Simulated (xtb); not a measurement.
Input for xtb, for silanone (H₂SiO) in its triplet state, not its singlet ground state. The start is almost planar and the optimisation stays planar; no frequencies were run to show whether this is a minimum:
```
$ xtb mol.xyz --gfn 2 --uhf 2 --opt vtight --json

# file mol.xyz
4

Si     0.02349741     0.01698498    -0.00333730
O     -0.17806749     1.49395387    -0.01617729
H     -1.06142023    -1.05117102    -0.00836728
H      1.25309274    -0.57357776     0.00989528
```

**Question.** What does this run give for the total energy at the end of the optimisation, dipole moment?

**Answer.** 
* **total energy at the end of the optimisation**: -6.6836 Eh
* **dipole moment**: 3.71 D
